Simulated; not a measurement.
All-electron atom: Mg3+ in [He] 2s1.5 2p5 3d0.5 (fractional occupations, a model configuration).

All-electron calculation, Dirac Kohn-Sham, B86b exchange with PBE correlation, spin-unpolarised, spherical densities, finite nucleus; open shells are shared between the two j in proportion to 2j + 1; Fermi nuclear charge, rms radius 3.057 fm. Program: a radial shooting solver on a logarithmic mesh with Libxc functionals.

Energy parts (hartree):
total: -194.43392
kinetic: 194.79373
electron-nucleus: -447.92523
Hartree: 73.35189
exchange-correlation: -14.65431

Orbitals (lengths in bohr, moments of r in powers of bohr; <r^-3> diverges for s and p1/2; r(90%) holds 90 % of the orbital's charge):
| orbital | occ. | eigenvalue (hartree) | r(90%) | <r^2> | <r^-3> | <r> |
|---|---|---|---|---|---|---|
| 1s1/2 | 2 | -48.92083 | 0.233 | 0.02294 | - | 0.1305 |
| 2s1/2 | 1.5 | -5.08206 | 1.04 | 0.5214 | - | 0.6615 |
| 2p1/2 | 1.66667 | -3.89499 | 1.04 | 0.4892 | - | 0.6247 |
| 2p3/2 | 3.33333 | -3.88255 | 1.05 | 0.4918 | 29.52 | 0.6265 |
| 3d3/2 | 0.2 | -0.71445 | 3.99 | 7.804 | 0.2139 | 2.589 |
| 3d5/2 | 0.3 | -0.71437 | 3.99 | 7.806 | 0.2136 | 2.589 |

The highest occupied level is 3d5/2 at -19.439 eV. The electron density at the nucleus is 1148 e/bohr^3. The density falls to 0.001 e/bohr^3 at r = 3.22 bohr.

The calculation behind this needed 0.04 s of wall time on one thread (processor not recorded).
